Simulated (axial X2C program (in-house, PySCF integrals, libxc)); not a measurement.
Worked dissociation energy of LvBr: r2SCAN, non-relativistic

Computed with an in-house all-electron X2C program for linear molecules (integrals from PySCF). The Hamiltonian is the X2C one with the speed of light multiplied by 100, which is the non-relativistic limit. Basis: Lv dyall-v2z [11s10p8d5f], Br dyall-v2z [7s7p4d] (cores contracted in-house); Gaussian nuclei, density fitting, unrestricted open shells. Masses: Lv 293 u (mass number), Br 78.918 u.

Molecular state: M_S = 1/2, Λ = 1 (beyond evenly filled blocks: π+α, π+β, π-α).

```
E(Lv) (2M_S = 2, M_L = 0) : -44489.847161 hartree
E(Br) (2M_S = 1, M_L = 0) : -2574.101714 hartree
E(LvBr) at Re             : -47064.033535 hartree
ωe                        : 209.0 cm⁻¹
ωexe                      : 0.404 cm⁻¹
```

Problem. Work out De and D0.

Solution. De = -44489.847161 + (-2574.101714) − (-47064.033535) = 0.08466 hartree = 2.304 eV. The zero-point energy is ωe/2 − ωexe/4 = 104 cm⁻¹ = 0.013 eV, so D0 = 2.291 eV.

The state is a single determinant with fixed occupations, the lowest that a limited PBE0 search found. Dissociation energies refer to the lowest single-determinant-based atoms at the same level and basis. The functionals have no current-density term, which raises determinants with orbital currents, atoms included.

Each atomic determinant is the lowest at this level and need not be a pure term. Totals compare only within one Hamiltonian and basis.

The calculation behind this (2 atoms in its input) took 4.8 s of wall time on one thread of Arm Neoverse V2. The host was shared with other jobs.
